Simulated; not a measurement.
Geometry optimisation, RKS PBE/def2-SVP.

input.yaml

```yaml
crystal:
  periodic: [false, false, false]
  atoms:
    - { symbol: O, position_ang: [-1.1701, 0.5188, 1.8019] }
    - { symbol: Si, position_ang: [-0.4735, 1.5691, 0.6195] }
    - { symbol: F, position_ang: [-1.6676, 2.5416, -0.1346] }
    - { symbol: Br, position_ang: [1.1461, 2.8887, 1.6188] }
    - { symbol: Al, position_ang: [0.5859, 0.2199, -1.0225] }
    - { symbol: Si, position_ang: [0.4838, -2.1061, -0.8177] }
    - { symbol: H, position_ang: [-1.6265, 1.1942, 2.424] }
    - { symbol: H, position_ang: [1.4042, 0.9206, -2.2284] }
    - { symbol: H, position_ang: [-0.9176, -2.5358, -0.8033] }
    - { symbol: H, position_ang: [1.0992, -2.5326, 0.4786] }
    - { symbol: H, position_ang: [1.2016, -2.7354, -1.9158] }
basis:
  gaussian: { orbitals: def2-SVP }
hamiltonian:
  xc: pbe
relax:
  f_tol: 0.015
  max_steps: 40
```

Run as:

```bash
$ dft run input.yaml --threads 2 --pin off --max-ram 3072MiB --backend cpu --events-out ev --progress --plain --runs-dir out
```

Q: Where does it end, and by what steps?

A: It did not converge within its limit. After 39 steps the energy has fallen by 0.599 eV; Br4 moved furthest, 1.62 Å. Joined: Br4–Al5.

| step | energy less start (eV) | largest force component (eV/Å) | accepted |
| --- | --- | --- | --- |
| 0 | 0.0000 | 2.704 | yes |
| 2 | -0.3690 | 0.988 | yes |
| 4 | -0.4463 | 0.364 | yes |
| 6 | -0.4547 | 0.064 | yes |
| 8 | -0.4570 | 0.025 | yes |
| 10 | -0.4613 | 0.134 | yes |
| 12 | -0.4658 | 0.107 | yes |
| 14 | -0.4690 | 0.200 | yes |
| 16 | -0.4725 | 0.128 | yes |
| 18 | -0.4743 | 0.194 | yes |
| 20 | -0.4836 | 0.080 | yes |
| 22 | -0.5399 | 0.321 | yes |
| 24 | -0.5620 | 0.374 | yes |
| 26 | -0.5810 | 0.128 | yes |
| 28 | -0.5860 | 0.080 | yes |
| 30 | -0.5893 | 0.069 | yes |
| 32 | -0.5919 | 0.131 | yes |
| 34 | -0.5948 | 0.058 | yes |
| 36 | -0.5972 | 0.076 | yes |
| 38 | -0.5987 | 0.057 | yes |
| 39 | -0.5992 | 0.068 | yes |

```xyz
11
Properties=species:S:1:pos:R:3
O -1.533 0.866 1.892
Si -0.910 1.487 0.487
F -1.300 3.080 0.456
Br 1.628 1.613 0.747
Al 0.475 0.308 -1.135
Si 0.665 -2.096 -0.701
H -1.735 1.490 2.616
H 0.667 1.108 -2.504
H -0.406 -2.861 -1.450
H 0.512 -2.413 0.767
H 2.002 -2.637 -1.154
```

Time of the run: 93 s on 2 threads of Intel(R) Xeon(R) Platinum 8488C (Sapphire Rapids), with other jobs on the host, peak memory 0.24 GiB.
